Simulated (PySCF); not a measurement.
**Telling isomers of C7H9P apart by NMR**

- geometry: GFN2-xTB
- shieldings: GIAO PBE0/pcSseg-1
- code: PySCF
- in vacuum, non-relativistic, one conformer, equivalent nuclei averaged

δ = σ(ref) − σ, references computed at the same level: TMS for ¹H (σ = 31.72 ppm), ¹³C (σ = 186.93 ppm). Splittings of carbon signals by F and P are missing where no couplings were computed. Where no couplings were computed, multiplicities follow the n + 1 count of equivalent neighbours, and m marks all less simple cases (inequivalent or close neighbours, rings, F or P nearby). Shifts are as computed. Against solution values, carbons near 30 ppm lie about +3 ppm off and those near 130 ppm about +5 ppm. Of 1211 compounds with measured shifts, 218 miss one by over three times the rms of a fit or turn the order of signals round; such compounds aren't used in these exercises.

(1) Tabulate the signals of `C=CC1C=CPC=C1`, `Cc1ccpc(C)c1` and their relative energies.

(2) What is the quickest way to tell C=CC1C=CPC=C1 from Cc1ccpc(C)c1?

Answers

(1) 
```tsv
SMILES	carbon types	δC	δH	E rel. (kcal/mol)
C=CC1C=CPC=C1	6×CH 1×CH2	141.9, 140.9, 131.2, 117.9, 50.5	6.70 (m, 2H), 6.53 (m, 2H), 5.70 (m, 1H), 5.26 (m, 1H), 5.01 (m, 1H), 4.62 (m, 1H), 3.68 (m, 1H)	44.7
Cc1ccpc(C)c1	2×C 3×CH 2×CH3	180.6, 165.7, 144.7, 140.8, 137.0, 27.8, 26.6	9.01 (m, 1H), 8.00 (m, 1H), 7.87 (m, 1H), 2.90 (m, 3H), 2.64 (s, 3H)	0.0
```

Energies are electronic energies at PBE0/pcSseg-1 on these geometries, without zero-point or thermal terms, each for the one conformer computed, which needn't be the lowest.

(2) Count the carbon signals: 5 against 7. The first has a terminal =CH2 carbon at 117.9 ppm, the second a substituted aromatic carbon (C) at 180.6 ppm. Their most deshielded carbons lie at 141.9 and 180.6 ppm. In the proton spectra the most deshielded non-exchanging signals are 6.70 (m, 2H) and 9.01 (m, 1H).

Of two timed runs behind this (PBE0/pcSseg-1 NMR shielding; inputs of 17 atoms), the shorter took 80 s of wall time and the longer 1.7 min, on one thread (processor not recorded).
